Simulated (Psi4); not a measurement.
Here is a job for Psi4.
```
memory 2 GB

molecule mol {
0 2
  C    -0.573406   -1.042484   -0.847476
  N     0.225803   -0.272321   -0.074848
  C     1.574085   -0.720220    0.183171
  C    -0.227933    0.906341    0.453381
  O    -1.345686    1.349776    0.282629
  H    -0.193542   -1.958740   -1.247516
  H    -1.570377   -0.700521   -1.031822
  H     1.561024   -1.687964    0.688367
  H     2.089525    0.000571    0.815548
  H     2.123845   -0.824779   -0.754247
  H     0.537918    1.417652    1.058112
}

set basis 3-21g
set reference uhf
set freeze_core true

energy('mp2')
print_variables()
```

Q: Estimate the SCF-reference <S^2> that Psi4 1.11 with MP2/3-21G returns for this input.

A: 0.789

Q: What is the computed nuclear repulsion energy (MP2/3-21G)?

A: 174.4209 Eh

Q: Estimate the total energy that MP2/3-21G returns for this input.

A: -245.4642 Eh

Q: Estimate the number of basis functions that MP2/3-21G returns for this input.

A: 57

These values belong to the state on which the SCF converged, which isn't shown to be the lowest.
